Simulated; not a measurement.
Results of a calculation; reference values are marked as such.
Tl2+, configuration [Xe] 4f14 5d10 6s1. Level of theory: Dirac Kohn-Sham, LDA (Slater exchange, Perdew-Wang correlation), spin-unpolarised, spherical densities, finite nucleus; Fermi nuclear charge, rms radius 5.4759 fm (a radial shooting solver on a logarithmic mesh with Libxc functionals).

Spin-orbit splittings of the eigenvalues, e(l+1/2) - e(l-1/2), with zeta = 2 splitting/(2l+1) and mean radii in bohr:

| shell | occ. | splitting (eV) | zeta (eV) | <r> j=l-1/2 | <r> j=l+1/2 |
|---|---|---|---|---|---|
| 2p | 6 | 2063 | 1375 | 0.05591 | 0.06470 |
| 3p | 6 | 458.6 | 305.7 | 0.1675 | 0.1836 |
| 3d | 10 | 98.03 | 39.21 | 0.1595 | 0.1644 |
| 4p | 6 | 111.7 | 74.50 | 0.3932 | 0.4278 |
| 4d | 10 | 20.85 | 8.342 | 0.4336 | 0.4447 |
| 4f | 14 | 4.604 | 1.315 | 0.4645 | 0.4711 |
| 5p | 6 | 20.44 | 13.63 | 0.9403 | 1.035 |
| 5d | 10 | 2.270 | 0.9081 | 1.336 | 1.386 |

Run time: the calculation behind this took 0.21 s on one thread (processor not recorded).
